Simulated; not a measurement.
The einsteinium ion Es+ inside a hard spherical wall (all orbitals vanish at R), configuration held at [Rn] 5f11 7s1 and not refilled when levels cross. Calculated with a radial shooting solver on a logarithmic mesh with Libxc functionals: scalar-relativistic Kohn-Sham, PBE, spin-polarised, spherical densities, finite nucleus; open shells are filled with parallel spins first (spin-orbit coupling, left out, can overturn this in heavy ions); Fermi nuclear charge, rms radius 5.85 fm (estimated from 0.836 A^(1/3) + 0.57 fm). Eigenvalues in eV for spin up, with the zero of energy where the potential of the charges vanishes at infinity; a dash marks a level that is unbound or too diffuse for the functional's potential to be trusted. A positive occupied level is held by the wall or, in an anion where self-interaction has pushed it up, behind a barrier. The pressure on the wall is -dE/dV.

R (bohr)  E (hartree)  kinetic (hartree)    e(6s)    e(6p)    e(5f)   e(7s)  e(6d, empty)  e(7p, empty)  pressure (GPa)
free      -33794.3340          41066.318  -65.375  -31.825  -12.029  -9.823        -6.724        -5.404               0
15        -33794.3340          41066.318  -65.375  -31.825  -12.029  -9.823        -6.724        -5.404        < 0.0001
10        -33794.3338          41066.321  -65.364  -31.814  -12.018  -9.813        -6.710        -5.304         0.00523
8         -33794.3316          41066.344  -65.274  -31.727  -11.929  -9.705        -6.598        -4.828           0.111
6         -33794.3058          41066.524  -64.751  -31.236  -11.410  -8.775        -5.875        -2.352            2.22
5         -33794.2373          41066.904  -63.931  -30.490  -10.575  -6.752        -4.583         1.853            11.5
3.5       -33793.5066          41070.646  -59.064  -25.865   -5.240   8.436         3.698        26.695             264
2.5       -33788.7558          41092.388  -42.192   -6.215   14.116  68.827        34.653        107.05            4530
2         -33776.3994          41142.359  -11.764   33.419   45.103  176.79        91.491        237.08           26400
1.5       -33722.0651          41342.125   99.575   177.86   132.25  504.67        275.99        609.79          233000

Timing: 10 timed runs behind this needed 0.32 to 0.42 s of wall time each (median 0.38 s), on one thread (processor not recorded).
